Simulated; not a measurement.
`C#[C][In]([F])[Cl]` + silanol → `[F][In]([Cl])[O][SiH3]` + acetylene at 500 K and 1 bar (ligand exchange at the In–C bond).

Computed with an electronic-structure code on PBE0-D4/def2-TZVP structures; ΔE is electronic, products minus reactants. CBS: MP2 limit from def2 TZ/QZ plus the TZ coupled-cluster correction, frozen cores. This one scheme is used for every species. def2 core potentials past Kr. For In outer-core shells are correlated without core-valence functions, which leaves a few kJ/mol of doubt a bond. Each species was taken in one conformer, which may not be the lowest.

| species | CCSD(T)/CBS energy (Eh) | H − E (kJ/mol) | S (J/(mol·K)) |
| --- | --- | --- | --- |
| `C#[C][In]([F])[Cl]` | -826.10583 | 97.1 | 418.1 |
| `O[SiH3]` | -366.69042 | 127.4 | 292.9 |
| `[F][In]([Cl])[O][SiH3]` | -1115.57293 | 133.5 | 475.4 |
| `C#C` | -77.22717 | 90.7 | 225.3 |

H − E and S are ideal-gas, rigid-rotor, harmonic terms from PBE0-D4/def2-TZVP, for one conformer and one mirror image of each species. 1 Eh = 2625.50 kJ/mol, R = 8.31446 J/(mol·K).

**Question.** By hand: ΔE, ΔH, ΔS and ΔG.

**Answer.** ΔE = (-1115.57293) + (-77.22717) − (-826.10583) − (-366.69042) = -0.00385 Eh = -10.1 kJ/mol. Δ(H − E) = 133.5 + 90.7 − 97.1 − 127.4 = -0.3, so ΔH = -10.4 kJ/mol. ΔS = 475.4 + 225.3 − 418.1 − 292.9 = -10.3 J/(mol·K). ΔG = -10.4 − 500 × (-10.3)/1000 = -5.2 kJ/mol.

**Question.** By hand: the equilibrium constant, and the temperature at which ΔG would vanish if ΔH and ΔS stayed fixed.

**Answer.** log₁₀ K = −ΔG/(RT ln 10) = 0.5. ΔG = 0 at ΔH/ΔS = 1010 K, though so small a ΔS makes that figure unsure.

TΔS isn't small against ΔH here. The sign of ΔG lies within the doubt. A doubt of 5 kJ/mol in ΔE shifts log₁₀ K by 0.5 here. Other conformers and mirror images would add mixing entropy, several J/(mol·K) or more a flexible species. Modes under 60 cm⁻¹, often nearly free rotors, make the harmonic entropy too high. These are equilibria of isolated gas molecules and say nothing of rates. Largest T1 diagnostic: 0.015 (customary marks: 0.02 for closed shells, 0.045 for open ones).

Wall times of runs on species here (4 to 8 atoms): PBE0-D4/def2-TZVP relaxation (4 runs), 2.4 to 54 s each; PBE0-D4/def2-TZVP vibrational analysis (4 runs), 6 s to 2.3 min each. They ran on 2 to 4 threads (processor not recorded). The program was a development build.
